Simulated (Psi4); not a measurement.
C2H9AlNP, singlet, geometry from GFN2-xTB (such geometries of metal compounds can be far from the true shape); PBE/def2-SV(P) (Psi4 1.11).

Here is a job for Psi4.
```
memory 2 GB

molecule {
0 1
Al   -0.76647673   -0.16139811   -0.42070201
H    -1.73969703   -1.08081616   -1.19018432
N     0.69614038   -1.01007832    0.18411822
C     1.78925378   -0.37177343    0.89245800
C     0.88856179   -2.43778880    0.01670475
H     1.91654157   -0.79565790    1.89556277
H     2.73650045   -0.48699665    0.35161467
H     1.56939845    0.69500230    0.99110978
H     1.79485089   -2.65303770   -0.56146176
H     0.97207319   -2.94567538    0.98470326
H     0.02562860   -2.83924392   -0.51870300
P    -1.06407806    2.10837430   -0.07696124
H    -2.14194392    2.14591050   -0.96619079
H    -0.14785989    2.36099748   -1.10670999
}

set {
  basis def2-sv(p)
}

energy('pbe')
print_variables()
```

Q: Write the output that Psi4 gives for this input, abridged.

A: 
```
   => Loading Basis Set <=

    Name: DEF2-SV(P)
    Role: ORBITAL
    Keyword: BASIS

         ---------------------------------------------------------
                                   SCF
               by Justin Turney, Rob Parrish, Andy Simmonett
                          and Daniel G. A. Smith
                              RKS Reference
         ---------------------------------------------------------

  ==> Geometry <==

    Molecular point group: c1
    Full point group: C1

    Geometry (in Angstrom), charge = 0, multiplicity = 1:

       Center              X                  Y                   Z               Mass
    ------------   -----------------  -----------------  -----------------  -----------------
         AL          -0.702372160913    -0.232304684207    -0.417198276003    26.981538530000
         H           -1.675592460913    -1.151722734207    -1.186680586003     1.007825032230
         N            0.760244949087    -1.080984894207     0.187621953997    14.003074004430
         C            1.853358349087    -0.442680004207     0.895961733997    12.000000000000
         C            0.952666359087    -2.508695374207     0.020208483997    12.000000000000
         H            1.980646139087    -0.866564474207     1.899066503997     1.007825032230
         H            2.800605019087    -0.557903224207     0.355118403997     1.007825032230
         H            1.633503019087     0.624095725793     0.994613513997     1.007825032230
         H            1.858955459087    -2.723944274207    -0.557958026003     1.007825032230
         H            1.036177759087    -3.016581954207     0.988206993997     1.007825032230
         H            0.089733169087    -2.910150494207    -0.515199266003     1.007825032230
         P           -0.999973490913     2.037467725793    -0.073457506003    30.973761998420
         H           -2.077839350913     2.075003925793    -0.962687056003     1.007825032230
         H           -0.083755320913     2.290090905793    -1.103206256003     1.007825032230

  Running in c1 symmetry.

  Rotational constants: A =      0.21392  B =      0.04903  C =      0.04086 [cm^-1]
  Rotational constants: A =   6413.18939  B =   1469.88354  C =   1225.08375 [MHz]
  Nuclear repulsion =  270.133397726812973

  Charge       = 0
  Multiplicity = 1
  Electrons    = 56
  Nalpha       = 28
  Nbeta        = 28

  ==> Algorithm <==

  SCF Algorithm Type is DF.
  DIIS enabled.
  MOM disabled.
[...]
   @DF-RKS iter   5:  -719.38744373314944   -1.72309e-02   5.22532e-04 DIIS/ADIIS
   @DF-RKS iter   6:  -719.38902466534910   -1.58093e-03   9.59197e-05 DIIS
   @DF-RKS iter   7:  -719.38907672656728   -5.20612e-05   2.75439e-05 DIIS
   @DF-RKS iter   8:  -719.38908184667696   -5.12011e-06   6.96601e-06 DIIS
   @DF-RKS iter   9:  -719.38908218182269   -3.35146e-07   1.38834e-06 DIIS
   @DF-RKS iter  10:  -719.38908219487450   -1.30518e-08   4.80691e-07 DIIS
  Energy and wave function converged.

  ==> Post-Iterations <==

   Electrons on quadrature grid:
      Ntotal   =   56.0000576955 ; deviation = 5.770e-05

    Orbital Energies [Eh]
    ---------------------

    Doubly Occupied:

[...]
      28A     -0.189635

    Virtual:

[...]
    Final Occupation by Irrep:
              A
    DOCC [    28 ]
    NA   [    28 ]
    NB   [    28 ]

  @DF-RKS Final Energy:  -719.38908219487450

   => Energetics <=

    Nuclear Repulsion Energy =            270.1333977268129729
    One-Electron Energy =               -1528.9087201939037186
    Two-Electron Energy =                 601.9109574834827754
    DFT Exchange-Correlation Energy =     -62.5247172112665766
    Empirical Dispersion Energy =           0.0000000000000000
    VV10 Nonlocal Energy =                  0.0000000000000000
    Total Energy =                       -719.3890821948745042

Computation Completed

Properties will be evaluated at   0.000000,   0.000000,   0.000000 [a0]

Properties computed using the SCF density matrix

 Multipole Moments:

 ------------------------------------------------------------------------------------
     Multipole            Electronic (a.u.)      Nuclear  (a.u.)        Total (a.u.)
 ------------------------------------------------------------------------------------

 L = 1.  Multiply by 2.5417464519 to convert [e a0] to [Debye]
 Dipole X            :         -6.3787256            6.7838444            0.4051188
 Dipole Y            :          7.1699953           -7.5036643           -0.3336690
 Dipole Z            :         -0.4405140            0.3707813           -0.0697327
 Magnitude           :                                                    0.5294515

 ------------------------------------------------------------------------------------

  Variable Map:
  ----------------------------------------------------------------------------
[...]
  Array Variable Map:
  ----------------------------------------------------------------------------
[...]
[...]
```
